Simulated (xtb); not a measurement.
The aim was a calculation of ClIn (SMILES [Cl][In]), singlet, at a GFN2-xTB geometry (such geometries of metal compounds can be far from the true shape), atoms displaced at random by about 0.06 Å a coordinate with GFN2-xTB run with xtb 6.7.1.

xtb was given this input:
```
$ xtb mol.xyz --gfn 2 --chrg 0 --uhf 0 --opt --cycles 2 --json

# file mol.xyz
2

In    -0.10010407    -0.07802986    -0.64783655
Cl     0.04179401     0.03113873     1.67559098
```

Output, abridged:

```
        18                          0.5407696              14.7151
      -------------------------------------------------------------
                  HL-Gap            0.1912958 Eh            5.2054 eV
             Fermi-level           -0.2880871 Eh           -7.8392 eV

     #   Z          covCN         q      C6AA      α(0)
     1  49 In       0.781     0.399   519.118    59.797
     2  17 Cl       0.781    -0.399   111.976    16.187

 Mol. C6AA /au·bohr⁶  :       1064.824909
 Mol. C8AA /au·bohr⁸  :     115505.987221
 Mol. α(0) /au        :         75.984046

Wiberg/Mayer (AO) data.
largest (>0.10) Wiberg bond orders for each atom

 ---------------------------------------------------------------------------
     #   Z sym  total        # sym  WBO       # sym  WBO       # sym  WBO
 ---------------------------------------------------------------------------
     1  49 In   1.097 --     2 Cl   1.097
     2  17 Cl   1.097 --     1 In   1.097
 ---------------------------------------------------------------------------

Topologies differ in total number of bonds
Writing topology from bond orders to xtbtopo.mol

molecular dipole:
                 x           y           z       tot (Debye)
 q only:       -0.110      -0.084      -1.796
   full:       -0.116      -0.089      -1.899       4.842
molecular quadrupole (traceless):
                xx          xy          yy          xz          yz          zz
 q only:        1.752       0.014       1.745      -0.011      -0.004      -3.498
  q+dip:        1.417       0.019       1.407       0.068       0.058      -2.824
   full:        3.386       0.002       3.385      -0.294      -0.221      -6.771

optimized geometry written to: xtbopt.xyz

           -------------------------------------------------
          | TOTAL ENERGY               -5.867007002329 Eh   |
          | GRADIENT NORM               0.000852469397 Eh/α |
          | HOMO-LUMO GAP               5.205423671949 eV   |
           -------------------------------------------------

normal termination of xtb
```

### Question
Why isn't this the intended calculation, and what should change?

### Answer
--cycles 2 stops the optimiser early. The run doesn't converge: `*** FAILED TO CONVERGE GEOMETRY OPTIMIZATION IN 2 ITERATIONS ***`. Mend: leave the default.
```diff
-$ xtb mol.xyz --gfn 2 --chrg 0 --uhf 0 --opt --cycles 2 --json
+$ xtb mol.xyz --gfn 2 --chrg 0 --uhf 0 --opt --json
```
The mended run converges to -5.86701 Eh.
